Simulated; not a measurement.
Program: an electronic-structure code.

input.yaml

```yaml
crystal:
  periodic: [false, false, false]
  atoms:
    - { symbol: "N", position_ang: [1.780946, -1.336271, 1.478826] }
    - { symbol: Si, position_ang: [0.752229, -0.070983, 0.765447] }
    - { symbol: C, position_ang: [-0.295683, -0.498379, -0.824891] }
    - { symbol: O, position_ang: [-0.205748, -1.639012, -1.353925] }
    - { symbol: Al, position_ang: [-1.482315, 0.886699, -1.557099] }
    - { symbol: O, position_ang: [-1.980252, 2.142149, -0.5366] }
    - { symbol: H, position_ang: [1.18977, -2.18072, 1.676162] }
    - { symbol: H, position_ang: [2.439541, -1.684252, 0.739492] }
    - { symbol: H, position_ang: [-0.174959, 0.358912, 1.791707] }
    - { symbol: H, position_ang: [1.608316, 1.050545, 0.441654] }
    - { symbol: H, position_ang: [-1.980364, 0.939341, -2.965451] }
    - { symbol: H, position_ang: [1.930946, -1.236271, 1.478826] }
basis:
  gaussian: { orbitals: STO-3G }
hamiltonian:
  xc: pbe0
neb:
  order_check: false
  images: 5
  f_tol: 0.05
  max_iterations: 3
  initial_path: idpp
  final_atoms:
    - { symbol: "N", position_ang: [-0.0544592, -0.74896266, 0.80518206] }
    - { symbol: Si, position_ang: [1.58455182, -0.10133088, 0.24770314] }
    - { symbol: C, position_ang: [0.53894831, 0.77886651, -1.23594761] }
    - { symbol: O, position_ang: [0.98479494, 1.54805272, -2.09559966] }
    - { symbol: Al, position_ang: [-1.16318099, -0.06803037, -0.67221538] }
    - { symbol: O, position_ang: [-2.37798404, 0.95041775, -0.00158884] }
    - { symbol: H, position_ang: [-0.07395698, -1.78701322, 0.91523439] }
    - { symbol: H, position_ang: [-0.33275352, -0.3868863, 1.74495607] }
    - { symbol: H, position_ang: [2.11771575, 0.54316317, 1.4386929] }
    - { symbol: H, position_ang: [2.36102085, -1.31325196, 0.0457112] }
    - { symbol: H, position_ang: [-1.61960821, -1.26154364, -1.45128063] }
    - { symbol: H, position_ang: [-1.88808673, 1.79131988, 0.29305136] }
```

Run as:

```bash
$ dft run input.yaml --threads 1 --pin off --max-ram 2048MiB --backend cpu --events-out ev --progress --plain --runs-dir out
```

**Question.** What happens when this is run, and what is wrong with the input?

**Answer.** The last atom was typed 0.18 Å from the first. The program accepted the input, but its numbers aren't properties of this system. The calculation hadn't finished when its time ran out.

```
WARN: NEB end point (image 0): max|allowed force component| = 1.957e3 eV/Å (the criterion of neb.relax_end_points is 1.000e-2). That is over neb.f_tol: it is no minimum, so the barrier can be far off. Relax it first
NEB end point (image 6): max|allowed force component| = 5.460e-3 eV/Å (the criterion of neb.relax_end_points is 1.000e-2)
NEB iter   1: max|band force component| = 5.646e1 eV/Å  barrier→ = 0.0000 eV  barrier← = 279.0184 eV  Δτ_max = 0.2000 Å  (496 SCF iters)
Error: SIGTERM received: run cancelled behind 222 evaluations of the mean field
```

Cost: the PBE0/STO-3G path search behind this (12 atoms in its input) was stopped at its time limit after 91 s of wall time on one thread of AMD EPYC 7R43 (Zen 3), with a peak memory of 0.14 GiB. The host was shared, so the time is rough. The program was a development build.
